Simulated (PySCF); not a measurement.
Geometries of 3 isomers of C4H7B, from PBE0-D3(BJ)/def2-SVP geometry optimisation, gas phase (PySCF 2.14.0). One conformer each, no zero-point energy, no frequencies.

Question: Which is lowest in electronic energy at this level?
A.
```xyz
12
angstrom
B      1.074    1.262    0.189
C      0.586   -0.142    0.608
C     -0.875   -0.567    0.524
C     -1.112   -0.425   -0.941
C      0.071   -1.159   -0.405
H      1.998    1.784    0.772
H      0.557    1.868   -0.720
H      1.105   -0.628    1.446
H     -1.481   -1.008    1.313
H     -1.911   -1.047   -1.359
H     -0.988    0.547   -1.434
H      0.404   -2.187   -0.538
```
B.
```xyz
12
angstrom
B     -1.875   -0.234   -1.528
C     -0.347   -0.532   -1.361
C      0.319   -0.081   -0.149
C      0.855    0.305    0.868
C      1.501    0.765    2.088
H     -2.418   -0.600   -2.546
H     -2.520    0.337   -0.682
H      0.153   -0.133   -2.266
H     -0.237   -1.629   -1.492
H      2.507    1.163    1.883
H      1.610   -0.055    2.814
H      0.919    1.564    2.574
```
C.
```xyz
12
angstrom
B      1.955   -0.780    0.425
C      1.246    0.573    0.586
C     -0.045    0.839    0.240
C     -0.998   -0.085   -0.339
C     -2.253    0.275   -0.649
H      1.389   -1.744   -0.039
H      3.109   -0.906    0.763
H      1.801    1.418    1.012
H     -0.438    1.852    0.405
H     -0.662   -1.109   -0.525
H     -2.611    1.295   -0.472
H     -2.962   -0.432   -1.086
```

Answer: C. That is `B/C=C\C=C`, 15.7 kcal/mol below the next.

| SMILES | atoms numbered as above | E (Eh) | relative (kcal/mol) | relative (kJ/mol) | dipole (D) |
| --- | --- | --- | --- | --- | --- |
| B/C=C\C=C | [BH2:1]/[CH:2]=[CH:3]\[CH:4]=[CH2:5] | -181.06558 | 0.0 | 0.0 | 1.98 |
| BCC#CC | [BH2:1][CH2:2][C:3]#[C:4][CH3:5] | -181.04055 | 15.7 | 65.7 | 0.57 |
| B[C@H]1[C@H]2C[C@@H]12 | [BH2:1][C@H:2]1[C@H:3]2[CH2:4][C@@H:5]12 | -181.03041 | 22.1 | 92.3 | 1.65 |

As drawn, the lowest has a C=C bond outside aromatic rings, which the highest lacks; the highest has a three-membered ring, which the lowest lacks.

Cost: 3 timed runs behind this (PBE0-D3(BJ)/def2-SVP geometry optimisation; inputs of 12 atoms) took 9.4 to 27 s of wall time each, on one thread (processor not recorded).
